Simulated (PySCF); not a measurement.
# Where the electron goes

In(py)Me3, C8H14InN.
Structure used (PBE0-D3(BJ)/def2-SVP), in Å, numbered top down from 1:
```xyz
24
C8H14InN angstrom
In     0.0065    0.0270   -1.6985
N      0.0007   -0.0307    0.7179
C      0.9930    0.5336    1.4080
C      1.0142    0.5547    2.7992
C     -0.0401   -0.0373    3.4903
C     -1.0726   -0.6280    2.7657
C     -1.0098   -0.6012    1.3759
H      1.7999    0.9782    0.8181
H      1.8453    1.0269    3.3259
H     -0.0561   -0.0396    4.5829
H     -1.9172   -1.1056    3.2654
H     -1.7914   -1.0566    0.7606
C      2.1851    0.0770   -1.9020
H      2.4746   -0.1231   -2.9459
H      2.6610   -0.6946   -1.2760
H      2.6049    1.0585   -1.6293
C     -1.1111    1.8884   -1.9336
H     -2.0984    1.8213   -1.4500
H     -1.2761    2.1117   -2.9995
H     -0.5671    2.7386   -1.4934
C     -1.0583   -1.8662   -1.9619
H     -2.1291   -1.7719   -1.7193
H     -0.6255   -2.6596   -1.3321
H     -0.9902   -2.2021   -3.0088
```

The calculation used TDDFT PBE0/def2-SVPD, vertical, gas phase, core orbitals frozen in the response, def2 core potentials past Kr (PySCF). Spin–orbit coupling is left out.

Kohn–Sham orbitals with the atoms that hold most of them (Löwdin shares over 4%, at most four atoms; ? is withheld):

| orbital | ε (eV) | atoms |
| --- | --- | --- |
| LUMO+2 | 0.08 | In1 40%, C6 5%, C4 5%, C5 4% |
| LUMO+1 | -1.28 | C6 19%, C4 19%, C3 18%, C7 18% |
| LUMO | -1.77 | ? |
| HOMO | ? | ? |
| HOMO-1 | -6.43 | C13 29%, C21 27%, In1 19%, H16 5% |
| HOMO-2 | -8.29 | N2 32%, In1 13%, C17 8%, C21 8% |
| HOMO-3 | -8.45 | C7 20%, C3 20%, C4 20%, C6 20% |

Task: Give the leading atoms of the LUMO.

Result: C5 (bonded to 2 C and H) 25%; N2 (bonded to 2 C and In) 22%; C7 (bonded to C, N and H) 12%; C3 (bonded to C, N and H) 12%. By element: carbon 49% or more, nitrogen 22%.

Task: Which atoms hold the HOMO, and with what shares?

Result: C17 (bonded to In and 3 H) 37%; In1 (bonded to 3 C and N) 19%; C21 (bonded to In and 3 H) 11%; C13 (bonded to In and 3 H) 10%. By element: carbon 57% or more, indium 19%.

Task: What is the HOMO energy, and the HOMO–LUMO gap?

Result: ε(HOMO) = -6.32 eV; the gap is 4.55 eV (0.1671 hartree).

Task: How does S1 compare with the orbital gap of 4.55 eV?

Result: S1 is at 3.74 eV (f = 0.023), 0.81 eV below the gap, made of HOMO→LUMO (100%). 

Task: Give energy, strength and leading configuration of S1, S2, S3, S4, S5 and S8, and follow the Löwdin shares of the leading atoms from the occupied to the empty orbital.

Result: 
- S1 (3.74 eV, f 0.023), HOMO→LUMO (100%): C17 37% → at most 12%, In1 19% → at most 12%, C5 at most 10% → 25%, N2 at most 10% → 22%
- S2 (3.82 eV, f 0.0008), HOMO-1→LUMO (100%): C13 29% → at most 12%, C21 27% → at most 12%, C5 at most 5% → 25%, N2 at most 5% → 22%
- S3 (4.23 eV, f 0.0001), HOMO→LUMO+1 (100%): C17 37% → at most 18%, In1 19% → at most 18%, C6 at most 10% → 19%, C4 at most 10% → 19%
- S4 (4.33 eV, f 0.0001), HOMO-1→LUMO+1 (100%): C13 29% → at most 18%, C21 27% → at most 18%, C6 at most 5% → 19%, C4 at most 5% → 19%
- S5 (5.12 eV, f 0.0025), HOMO-2→LUMO (96%): N2 32% → 22%, In1 13% → at most 12%, C5 at most 8% → 25%
- S8 (5.61 eV, f 0.0014), HOMO-2→LUMO+1 (86%): N2 32% → at most 18%, In1 13% → at most 18%, C6 at most 8% → 19%, C4 at most 8% → 19%

One conformer stands for the species.

Time and hardware: the TDDFT PBE0/def2-SVPD run behind this (24 atoms in its input) took 2.3 min (wall time) on one thread of Intel Xeon Platinum 8581C, with a peak memory of 1.6 GiB. The host was shared with other jobs, which can slow a run.
